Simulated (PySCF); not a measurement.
# Structure from NMR data

Molecular formula: C$_{2}$H$_{9}$FN$_{2}$Si$_{2}$. Simulated spectra:

1H NMR (500 MHz, computed): δ 5.65 (m, 1H), 5.59 (m, 1H), 3.30 (m, 1H), 3.01 (m, 1H), 2.72 (s, 3H), 0.75 (br s, 2H).

13C{1H} NMR (computed): δ 67.2 (CH2), 41.0 (CH3).

Theory: σ from GIAO-PBE0/pcSseg-1, geometry from GFN2-xTB, in PySCF (a single conformation, no relativistic terms, one averaged value for each set of equivalent atoms, isolated molecule).

References, each an isolated molecule treated in the same way: TMS for 1H (31.72 ppm) and 13C (186.93 ppm).

Task: Propose a structure and justify it.

Result: 
The formula gives 1 degree of unsaturation (1 ring in the answer). 2 carbon signals for 2 carbons: no two carbons are equivalent. Carbon types of the structure: 1 × CH2, 1 × CH3, leaving 4 H on heteroatoms. δC 67.2: sp3 CH2 bonded to N and Si; pulled downfield by the heteroatom. δC 41.0: methyl carbon bonded to N; deshielded by the electronegative neighbour. δH 5.65, 5.59: hydrogen on a silicon bonded to N, Si, in a 4-membered ring. δH 3.30, 3.01: hydrogen on an sp3 CH2 bonded to N and Si; its carbon carries N, hence the downfield position. δH 2.72: hydrogen on a methyl carbon bonded to N; its carbon carries N, an electronegative neighbour. δH 0.75: hydrogen on a nitrogen bonded to Si; exchangeable, gas-phase position.

These data were computed for `[SiH2]1N(C)C[Si@@]1(N)F`.

The shifts were computed for this structure.

OH/NH shifts are gas-phase values; hydrogen bonding in solution moves them, usually downfield. Splittings by 19F in the carbon and heteronuclear signals aren't shown, as no couplings were computed. Shifts are as computed. Against solution values, carbons near 30 ppm lie about +3 ppm off and those near 130 ppm about +5 ppm. Of 1309 compounds with measured shifts, 239 miss one by over three times the rms of a fit or turn the order of signals round; such compounds aren't used in these exercises. No couplings were computed; multiplicities are counted from neighbouring protons, with m where these are inequivalent, close in shift, in a saturated or five-membered ring or joined by F or P, and br s for small geminal =CH2 splittings.

Timing: the PBE0/pcSseg-1 NMR shielding run behind this (16 atoms in its input) took 48 s (wall time) on one thread of Arm Neoverse N1, with a peak memory of 0.81 GiB. The host was shared with other jobs.
